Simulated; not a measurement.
`[CH3][AlH][SnH2][SiH3]` + `C[S][GeH3]` → `[CH3][AlH][SnH3]` + `C[S][GeH2][SiH3]`  (redistribution)

Calculated with an electronic-structure code (gas phase, PBE0-D4/def2-TZVP geometries, no zero-point term in ΔE). CBS: MP2 limit from def2 TZ/QZ plus the TZ coupled-cluster correction, frozen cores. def2 core potentials past Kr. For Ge, Sn outer-core shells are correlated without core-valence functions, which leaves a few kJ/mol of doubt a bond. Scalar relativity is left out up to krypton. Each species was taken in one conformer, which may not be the lowest.

```csv
species,MP2/def2-QZVPP energy (Eh)
`[CH3][AlH][SnH2][SiH3]`,-788.31910
`C[S][GeH3]`,-2515.26697
`[CH3][AlH][SnH3]`,-498.05723
`C[S][GeH2][SiH3]`,-2805.52208
```

Task: Work out ΔE.

Result: ΔE = (-498.05723) + (-2805.52208) − (-788.31910) − (-2515.26697) = 0.00676 Eh = +0.18 eV. CCSD(T)/CBS gives +0.16 eV.

Largest T1 diagnostic among the species: 0.013.

Wall-clock times of runs on species here: PBE0-D4/def2-TZVP vibrational analysis (2 runs), 69 s to 2.6 min each. They ran on 2 threads of Arm Neoverse V2 (where recorded). Some shared hosts; development build.
